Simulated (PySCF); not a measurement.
Species: WCp(NO)2H, C5H6N2O2W (singlet state).
Bonds: W1–C2, W1–C3, W1–C4, W1–C5, W1–C6, W1–N12, W1–N14, C2–C3, C2–C6, C3–C4, C4–C5, C5–C6, N12–O13, N14–O15. Hydrogens: H16 on W1; H7 on C2; H8 on C3; H9 on C4; H10 on C5; H11 on C6.

Method used: PySCF 2.14.0, PBE0-D3(BJ)/def2-SVP geometry optimisation, gas phase, def2 core potentials past Kr.

How far are the bound atoms from W1?

8 atoms: H16 1.707 Å, N14 1.827 Å, N12 1.827 Å, C3 2.367 Å, C4 2.367 Å, C2 2.403 Å, C5 2.403 Å, C6 2.415 Å. The nearest atom not counted as bound is O15, at 2.99 Å (others tie with it).

List the angles at W1, the widest 15.

```
     angle  degrees  distance of the outer atoms (Å)
 C5–W1–N14    159.5                             4.16
 C2–W1–N12    159.4                             4.16
 C6–W1–N12    133.7                             3.91
 C6–W1–N14    133.4                             3.90
 C4–W1–N14    130.3                             3.81
 C3–W1–H16    130.0                             3.70
 C3–W1–N12    129.9                             3.81
 C4–W1–H16    129.7                             3.70
 C5–W1–N12    104.3                             3.36
 C2–W1–N14    104.1                             3.35
 C3–W1–N14    102.3                             3.28
 C4–W1–N12    102.1                             3.28
 C2–W1–H16     95.7                             3.08
 C5–W1–H16     95.3                             3.07
N14–W1–H16     95.2                             2.61
```

Describe the arrangement about W1 in numbers.

Angles from 34.3° to 159.5°. Some of the bound atoms are bonded to each other. The W–C distances aren't all alike: 2.367 to 2.415 Å.

What are the other bond lengths?

C2–C3 and 4 like bonds 1.422 Å; N12–O13, N14–O15 1.166 Å. (A selection.)

Give some angles away from the centre.

W1–C2–C3 71.2°, W1–C2–C6 73.3°, C3–C2–C6 107.9°, W1–N12–O13 174.6°.

What are the rotational constants (commonest isotopes, rigid rotor)?

A = 1522, B = 1009, C = 731.5 MHz: an asymmetric top.

Point group: Cs (tolerance 0.08 Å). Charge 0, singlet. No frequency check.

The PBE0-D3(BJ)/def2-SVP geometry optimisation behind this (16 atoms in its input) took 10 min of wall time on one thread of Intel Xeon Platinum 8259CL, with a peak memory of 0.87 GiB. The host was shared with other jobs.
